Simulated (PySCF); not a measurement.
Compound: C₅H₁₁OS (charge -1).
SMILES with atom numbers: `[CH3:1][O:2][CH2:3][C:4]([CH3:5])([CH3:6])[S-:7]` (hydrogens: H8, H9, H10 on C1; H11, H12 on C3; H13, H14, H15 on C5; H16, H17, H18 on C6)

Structure optimised with GFN2-xTB, isolated species.

Q: What internal coordinates does the optimisation give?

A: 
| bond | length (bohr) | order |
| --- | --- | --- |
| C1–O2 | 2.628 | single |
| O2–C3 | 2.698 | single |
| C3–C4 | 2.885 | single |
| C4–C5, C4–C6 | 2.889 | single |
| C4–S7 | 3.433 | single |
| C1–H8, C1–H10 | 2.081 | single |
| C1–H9 | 2.063 | single |
| C3–H11, C3–H12 | 2.080 | single |
| C5–H13 and 5 like bonds | 2.060 | single |

Bonds in one row agree within 0.02 bohr and their mean is given. Orders are formal, as drawn. A selection of angles:
| angle | degrees |
| --- | --- |
| O2–C1–H8 | 111.6 |
| O2–C1–H9 | 107.4 |
| H8–C1–H9 | 109.2 |
| H8–C1–H10 | 107.8 |
| C1–O2–C3 | 112.0 |
| O2–C3–C4 | 112.7 |
| O2–C3–H11 | 109.3 |
| C4–C3–H11 | 108.9 |
| H11–C3–H12 | 107.6 |
| C3–C4–C5 | 110.0 |
| C3–C4–S7 | 105.8 |
| C5–C4–C6 | 109.9 |
| C5–C4–S7 | 110.5 |
| C6–C4–S7 | 110.5 |
| C4–C5–H13 | 109.8 |
| C4–C5–H15 | 110.6 |
| H13–C5–H14 | 108.1 |
| H13–C5–H15 | 109.2 |

Torsions: C1–O2–C3–C4 180° (antiperiplanar); O2–C3–C4–C5 61° (synclinal).

O2 (ether oxygen) is bent (angle 112.0°). Of the pairs four or more bonds apart, O2···H15 is among the closest relative to their van der Waals radii: 2.64 Å, 97 % of the sum of Bondi's values. All 3 C–C bonds measure 1.527 to 1.529 Å. The C–O distances run from 1.391 Å (C1–O2, drawn single) to 1.428 Å (O2–C3, drawn single), a spread of 0.037 Å.

Point group: Cs (tolerance 0.08 Å). GFN2-xTB frequencies: not computed here.

One conformer stands for the species.

Time and hardware: the PBE0/pcSseg-1 NMR shielding run behind this (18 atoms in its input) needed 25 s of wall time on one thread of AMD EPYC 9R14, with a peak memory of 0.82 GiB. The host was shared, so the time is rough.
